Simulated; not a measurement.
Values are calculated unless marked as measured or tabulated.
Th40+, 50 electrons, occupied as [Kr] 4d10 4f4. Code: a radial shooting solver on a logarithmic mesh with Libxc functionals. Model: scalar-relativistic Kohn-Sham, SCAN, spin-polarised, spherical densities, finite nucleus; open shells are filled with parallel spins first (spin-orbit coupling, left out, can overturn this in heavy ions); meta-GGA in the generalised Kohn-Sham scheme; Fermi nuclear charge, rms radius 5.7848 fm.

Unscreened Slater integrals over Kohn-Sham orbitals (eV). They are taken over the spin-up orbitals.

integral,value
"F0(4f,4f)",77.726
"F2(4f,4f)",41.528
"F4(4f,4f)",27.196
"F6(4f,4f)",19.930
"F0(4f,4d)",74.154
"F2(4f,4d)",37.033
"F4(4f,4d)",24.072
"G1(4f,4d)",38.054
"G3(4f,4d)",26.268
"G5(4f,4d)",19.307
"F0(4f,4p)",74.480
"F2(4f,4p)",37.702
"G2(4f,4p)",30.046
"G4(4f,4p)",22.039
"F0(4f,4s)",76.761
"G3(4f,4s)",27.415
"F0(4d,4d)",72.260
"F2(4d,4d)",36.872
"F4(4d,4d)",25.079
"F0(4d,4p)",72.470
"F2(4d,4p)",37.189
"G1(4d,4p)",46.432
"G3(4d,4p)",29.676
"F0(4d,4s)",74.364
"G2(4d,4s)",37.170
"F0(4p,4p)",72.869
"F2(4p,4p)",37.994
"F0(4p,4s)",74.746
"G1(4p,4s)",50.217
"F0(4s,4s)",76.862

Derived for the open shells (J is the average intra-shell exchange parameter used in DFT+U). 4f: F4/F2 = 0.655, F6/F2 = 0.480, J = (286 F2 + 195 F4 + 250 F6)/6435 = 3.444 eV.

The run behind this took 0.27 s of wall time on one thread (processor not recorded).
